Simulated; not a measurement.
Reactions of ClFH4O2Si2, SMILES `O[SiH](F)O[SiH2]Cl`.

Calculated with an electronic-structure code (gas phase, PBE0-D4/def2-TZVP geometries, no zero-point term in ΔE). CBS: MP2 limit from def2 TZ/QZ plus the TZ coupled-cluster correction, frozen cores. This one scheme is used for every species, atoms too. Functionals use def2-TZVPP. B3LYP here is the variant with VWN-RPA as its local correlation; programs differ in this. No spin–orbit coupling; open shells (•) take unrestricted orbitals. Spin–orbit coupling would lower the free atoms: a little for Cl, F, O, Si. For Br outer-core shells are correlated without core-valence functions, so the limit isn't a true one: a few kJ/mol of doubt a bond, and 10 to 20 or more in all where bonds break to atoms. Scalar relativity is left out up to krypton. One conformer a species, not always the lowest.

```
                                                                           reaction  CCSD(T)/CBS(def2) (eV)
                        `O[SiH](F)O[SiH2]Cl` + `COC` → `CO[SiH2]O[SiH](O)F` + `CCl`                   -0.22
                                       `O[SiH](F)O[SiH2]Cl` → `O[Si](F)(Cl)O[SiH3]`                    0.14
`O[SiH](F)O[SiH2]Cl` + `O[SiH2][SiH2]Br` → `O[SiH](F)[SiH2]Br` + `O[SiH2]O[SiH2]Cl`                    0.17
                           `O[SiH](F)O[SiH2]Cl` + HCl → `O[SiH](Cl)O[SiH2]Cl` + H–F                    0.51
                               `O[SiH](F)O[SiH2]Cl` + H₂ → `F[SiH2]O[SiH2]Cl` + H₂O                       ?
                              `O[SiH](F)O[SiH2]Cl` → Cl• + F• + 4 H• + 2 O• + 2 Si•                   40.45
                  `O[SiH](F)O[SiH2]Cl` + `BN=C=C` → `C=C=N[SiH2]Cl` + `BO[SiH](O)F`                       ?
                             `O[SiH](F)O[SiH2]Cl` + H–F → `O[SiH](F)O[SiH2]F` + HCl                   -0.42
                          `O[SiH](F)O[SiH2]Cl` + CH₃OH → `CO[SiH2]O[SiH](O)F` + HCl                       ?
                         `O[SiH](F)O[SiH2]Cl` + CH₃OH → `CO[SiH](F)O[SiH2]Cl` + H₂O                    0.00
```

**Question.** Fill in the missing values. (An estimate is asked.)

**Answer.** Computed: `O[SiH](F)O[SiH2]Cl` + H₂ → `F[SiH2]O[SiH2]Cl` + H₂O: +1.08 eV; `O[SiH](F)O[SiH2]Cl` + `BN=C=C` → `C=C=N[SiH2]Cl` + `BO[SiH](O)F`: +0.46 eV; `O[SiH](F)O[SiH2]Cl` + CH₃OH → `CO[SiH2]O[SiH](O)F` + HCl: -0.07 eV.

Largest T1 diagnostic: 0.017, for `BN=C=C`.

Wall-clock times of runs on species here (2 to 14 atoms): PBE0-D4/def2-TZVPP single point (20 runs), 0.05 to 5 s each on 2 to 4 threads, plus one NVIDIA H100 GPU for 4 of the runs; CCSD(T)/def2-TZVPP single point (20 runs), 0.1 s to 4.4 min each on 2 to 4 threads, plus one NVIDIA H100 GPU for 4 of the runs; PBE0-D4/def2-TZVP relaxation (20 runs), 0.15 s to 2.6 min each on 2 to 4 threads, plus one NVIDIA H100 GPU for 4 of the runs; PBE0-D4/def2-TZVP vibrational analysis (15 runs), 0.15 s to 3.2 min each on 2 to 4 threads. They ran on various AMD EPYC, Arm Neoverse and Intel Xeon processors (where recorded). Some hosts and some GPUs were shared with other jobs. The program was a development build.
